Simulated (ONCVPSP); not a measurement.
Cutoff test, thorium (Th), ONCV

* Element: thorium
* Generator: ONCVPSP 4.0.1
* Type: optimised norm-conserving Vanderbilt (ONCV)
* Functional: PBE
* Relativity: scalar-relativistic
* Frozen core: [Xe] 4f14 5d10
* Valence charge: 12
* Reference configuration: 6s2 6p6 6d2 7s1 (charge +1)
* Partial waves: 6s+7s: rc 3.48 bohr, ncon 4, nbas 8, qcut 3.6 1/bohr, 2 projectors; 6p: rc 2.76 bohr, ncon 4, nbas 7, qcut 4.9 1/bohr, 3 projectors, debl 1.4 Ha; 6d: rc 3.54 bohr, ncon 4, nbas 9, qcut 2.7 1/bohr, 1 projector; f scattering state at 0.2 Ha: rc 3.12 bohr, ncon 4, nbas 7, qcut 4.6 1/bohr, 2 projectors, debl 0.8 Ha
* Local potential: polynomial inside 2.58 bohr (lpopt 5, dvloc0 2 Ha)
* Core correction: none

In the f channel the program set the typed energies aside and used -0.360, 0.440 Ha.

**Question.** For each optimised wave give the share of its norm inside rc, the residual kinetic energy above qcut (Ha) and the cutoffs (Ha) for errors of 10, 1, 0.1 and 0.01 mHa per electron.

**Answer.**

| wave | norm inside rc | residual KE | 10 mHa | 1 mHa | 0.1 mHa | 0.01 mHa |
| --- | --- | --- | --- | --- | --- | --- |
| 6s | 0.999 | 7.2e-09 | 2.4 | 3.3 | 4.1 | 4.8 |
| 7s | 0.430 | 5.9e-06 | 2.0 | 2.7 | 4.2 | 6.1 |
| 6p | 0.915 | 1.0e-06 | 3.2 | 6.7 | 9.1 | 10.8 |
| p projector 2 | 0.102 | 7.6e-06 | 3.1 | 7.2 | 10.0 | 11.9 |
| p projector 3 | 0.152 | 1.2e-04 | 5.1 | 9.9 | 12.2 | 20.3 |
| 6d | 0.756 | 1.5e-03 | 2.8 | 4.2 | 19.7 | 25.2 |
| f projector 1 | 0.958 | 8.2e-04 | 8.9 | 11.1 | 19.8 | 28.0 |
| f projector 2 | 0.168 | 3.0e-03 | 9.4 | 14.5 | 25.6 | 29.9 |

The occupied waves need 6.7 Ha and 20 Ha for 1 and 0.1 mHa.

Run time: the ONCVPSP run behind this took 4.8 s (wall time) on one thread (processor not recorded).
